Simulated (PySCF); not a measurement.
Several orderings of computed values.

All species are isolated and taken at one optimised geometry, non-relativistic unless stated; the electronic structure was computed with PySCF and density fitting.

The conformers computed, where there is a choice (atom-mapped SMILES and torsion angles):
- `[O:1]=[CH:2][O:3][c:4]1[cH:5][cH:6][c:7](=[O:8])[o:9][cH:10]1`: O1–C2–O3–C4 0°, C2–O3–C4–C5 180°
- `[CH3:1][N:2]([CH3:3])[c:4]1[cH:5][o:6][c:7](=[O:8])[s:9]1`: C1–N2–C4–C5 -10°
- `[CH3:1][c:2]1[cH:3][cH:4][p:5][c:6]([CH:7]([CH3:8])[CH3:9])[p:10]1`: P5–C6–C7–C8 -67°
- `[CH2:1]=[CH:2][PH:3][C:4]([CH3:5])([CH3:6])[CH3:7]`: C1–C2–P3–C4 116°, C2–P3–C4–C5 75°
- `[S-:1][C:2]1([CH:3]2[CH2:4][CH2:5]2)[CH2:6][CH2:7]1`: S1–C2–C3–C4 173°
- `[CH:1]#[C:2][C@H:3]([CH2:4][CH2:5][F:6])[C:7](=[O:8])[NH:9][CH3:10]`: C2–C3–C4–C5 167°, C3–C4–C5–F6 -64°, C2–C3–C7–O8 124°, C3–C7–N9–C10 177°
- `[H]/[N:1]=[CH:2]\[c:3]1[cH:4][cH:5][cH:6][c:7]([OH:8])[cH:9]1`: N1–C2–C3–C4 3°, H–O8–C7–C6 180°
- `[CH3:1][c:2]1[cH:3][c:4]([CH:5]([CH3:6])[CH3:7])[p:8][cH:9][p:10]1`: C3–C4–C5–C6 -117°
- `[CH2:1]=[CH:2][PH:3][CH2:4][CH:5]([CH3:6])[CH3:7]`: C1–C2–P3–C4 118°, C2–P3–C4–C5 178°, P3–C4–C5–C6 62°

Question: Rank by smallest rotational constant, highest first (GFN2-xTB).
A. `CN(C)c1coc(=O)s1`
B. `Cc1ccpc(C(C)C)p1`
C. `C1C(C2CC2)([S-])C1`
D. `O=COc1ccc(=O)oc1`
E. `C=CPC(C)(C)C`

Answer: C (1.397 GHz), E (1.334 GHz), A (0.763 GHz), D (0.684 GHz), B (0.571 GHz).

Question: By how much do the two ends of that ranking differ?

Answer: By 0.826 GHz, between `[S-]C1(C2CC2)CC1` and `Cc1ccpc(C(C)C)p1`.

Question: Rank by dipole moment, lowest first (PBE0/pcSseg-1 at GFN2-xTB geometries).
A. `CN(C)c1coc(=O)s1`
B. `Cc1ccpc(C(C)C)p1`
C. `[H]/N=C\c1cccc(O)c1`
D. `c1(ccc(co1)OC=O)=O`
E. `Cc1cc(C(C)C)pcp1`
F. `C#C[C@H](CCF)C(=O)NC`

Answer: B (1.19 D), C (1.96 D), E (2.21 D), F (2.85 D), D (4.95 D), A (6.17 D).

Question: Rank by HOMO–LUMO gap, highest first (PBE0/pcSseg-1 at GFN2-xTB geometries).
A. `P(C=C)CC(C)C`
B. `CN(C)c1coc(=O)s1`
C. `O=C([C@H](C#C)CCF)NC`
D. `O=COc1ccc(=O)oc1`

Answer: C (7.82 eV), A (6.52 eV), B (5.91 eV), D (5.04 eV).

Question: Rank by HOMO energy, highest first (PBE0/pcSseg-1 at GFN2-xTB geometries).
A. `CN(C)C1=COC(=O)S1`
B. `CC1=CC(C(C)C)=PC=P1`
C. `Cc1ccpc(C(C)C)p1`
D. `C([C@@H](C#C)C(NC)=O)CF`

Answer: A (-5.99 eV), B (-6.79 eV), C (-6.94 eV), D (-7.43 eV).

Question: By how much do the two ends of that ranking differ?

Answer: By 1.44 eV, between `CN(C)c1coc(=O)s1` and `C#C[C@H](CCF)C(=O)NC`.

Time and hardware: 9 timed runs behind this (PBE0/pcSseg-1 NMR shielding; inputs of 14 to 22 atoms) took 27 s to 2.4 min of wall time each (median 64 s), on one thread of various AMD EPYC, Arm Neoverse and Intel Xeon processors (where recorded). Some hosts were shared with other jobs.
